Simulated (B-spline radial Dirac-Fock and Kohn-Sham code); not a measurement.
## Form factor and incoherent scattering function of Bk⁶⁹⁺

System: berkelium as Bk⁶⁹⁺, configuration [Ar] 3d10.

The computed values come from a radial finite-basis atomic code: Dirac-Fock densities. f₀ is the Fourier transform of the spherical electron density, S the Waller-Hartree incoherent function, and s = sin θ/λ.

| s (Å⁻¹) | f₀ | S |
| --- | --- | --- |
| 0 | 28.000 | 0.000 |
| 0.09 | 27.978 | 0.019 |
| 0.11 | 27.966 | 0.028 |
| 0.14 | 27.946 | 0.046 |
| 0.17 | 27.920 | 0.068 |
| 0.2 | 27.889 | 0.094 |
| 0.25 | 27.827 | 0.146 |
| 0.3 | 27.751 | 0.210 |
| 0.37 | 27.623 | 0.318 |
| 0.46 | 27.420 | 0.488 |
| 0.56 | 27.147 | 0.717 |
| 0.68 | 26.754 | 1.044 |
| 0.83 | 26.171 | 1.525 |
| 1.02 | 25.301 | 2.236 |
| 1.24 | 24.136 | 3.173 |
| 1.52 | 22.470 | 4.486 |
| 1.86 | 20.282 | 6.170 |
| 2.27 | 17.591 | 8.194 |
| 2.77 | 14.511 | 10.494 |
| 3.39 | 11.323 | 12.971 |
| 4.14 | 8.577 | 15.429 |
| 5.06 | 6.598 | 17.808 |
| 6.19 | 5.369 | 20.032 |

f₀ starts at the number of electrons, 28, and has fallen to half at s ≈ 2.87 Å⁻¹. The sum of ⟨r²⟩ over the electrons is 0.3769 bohr².
